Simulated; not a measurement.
Br I, configuration [Ar] 3d10 4s2 4p4 4f1 (not the ground configuration).

All-electron calculation, scalar-relativistic Kohn-Sham, MS2 meta-GGA, spin-polarised, spherical densities, finite nucleus; open shells are filled with parallel spins first; meta-GGA in the generalised Kohn-Sham scheme; Fermi nuclear charge, rms radius 4.1629 fm. Program: a radial shooting solver on a logarithmic mesh with Libxc functionals.

Energy parts (eV):
total: -70914.031
kinetic: 72450.178
electron-nucleus: -170685.436
Hartree: 29820.472
exchange-correlation: -2499.244

Orbitals (lengths in bohr, moments of r in powers of bohr; r(max) is where P^2 peaks; r(90%) holds 90 % of the orbital's charge):
[
 {"orbital": "1s up", "occ.": "1", "eigenvalue (eV)": "-13348.76", "r(90%)": "0.0764", "r(max)": "0.02791", "<r^4>": "0.00001559"},
 {"orbital": "1s down", "occ.": "1", "eigenvalue (eV)": "-13348.62", "r(90%)": "0.0764", "r(max)": "0.02791", "<r^4>": "0.00001559"},
 {"orbital": "2s up", "occ.": "1", "eigenvalue (eV)": "-1751.512", "r(90%)": "0.292", "r(max)": "0.1588", "<r^4>": "0.003080"},
 {"orbital": "2s down", "occ.": "1", "eigenvalue (eV)": "-1751.486", "r(90%)": "0.292", "r(max)": "0.1588", "<r^4>": "0.003079"},
 {"orbital": "2p up", "occ.": "3", "eigenvalue (eV)": "-1541.943", "r(90%)": "0.270", "r(max)": "0.1276", "<r^4>": "0.002250"},
 {"orbital": "2p down", "occ.": "3", "eigenvalue (eV)": "-1541.823", "r(90%)": "0.270", "r(max)": "0.1276", "<r^4>": "0.002249"},
 {"orbital": "3s up", "occ.": "1", "eigenvalue (eV)": "-252.1947", "r(90%)": "0.816", "r(max)": "0.4834", "<r^4>": "0.1905"},
 {"orbital": "3s down", "occ.": "1", "eigenvalue (eV)": "-252.0628", "r(90%)": "0.816", "r(max)": "0.4836", "<r^4>": "0.1903"},
 {"orbital": "3p up", "occ.": "3", "eigenvalue (eV)": "-185.3607", "r(90%)": "0.858", "r(max)": "0.4815", "<r^4>": "0.2331"},
 {"orbital": "3p down", "occ.": "3", "eigenvalue (eV)": "-185.1940", "r(90%)": "0.858", "r(max)": "0.4817", "<r^4>": "0.2321"},
 {"orbital": "3d up", "occ.": "5", "eigenvalue (eV)": "-76.3850", "r(90%)": "0.973", "r(max)": "0.4326", "<r^4>": "0.4128"},
 {"orbital": "3d down", "occ.": "5", "eigenvalue (eV)": "-76.1452", "r(90%)": "0.969", "r(max)": "0.4326", "<r^4>": "0.4013"},
 {"orbital": "4s up", "occ.": "1", "eigenvalue (eV)": "-30.2930", "r(90%)": "2.43", "r(max)": "1.422", "<r^4>": "14.86"},
 {"orbital": "4s down", "occ.": "1", "eigenvalue (eV)": "-27.7681", "r(90%)": "2.43", "r(max)": "1.404", "<r^4>": "14.99"},
 {"orbital": "4p up", "occ.": "3", "eigenvalue (eV)": "-16.9283", "r(90%)": "2.91", "r(max)": "1.623", "<r^4>": "30.89"},
 {"orbital": "4p down", "occ.": "1", "eigenvalue (eV)": "-14.6373", "r(90%)": "3.00", "r(max)": "1.629", "<r^4>": "34.99"},
 {"orbital": "4f up", "occ.": "1", "eigenvalue (eV)": "-0.4493", "r(90%)": "23.6", "r(max)": "16.36", "<r^4>": "137500"}
]

The highest occupied level is 4f up at -0.449 eV. The spin density at the nucleus is -0.628 e/bohr^3 (1s -0.208, 2s 0.144, 3s 0.552, 4s -1.116).

Cost: the calculation behind this took 0.33 s of wall time on one thread (processor not recorded).
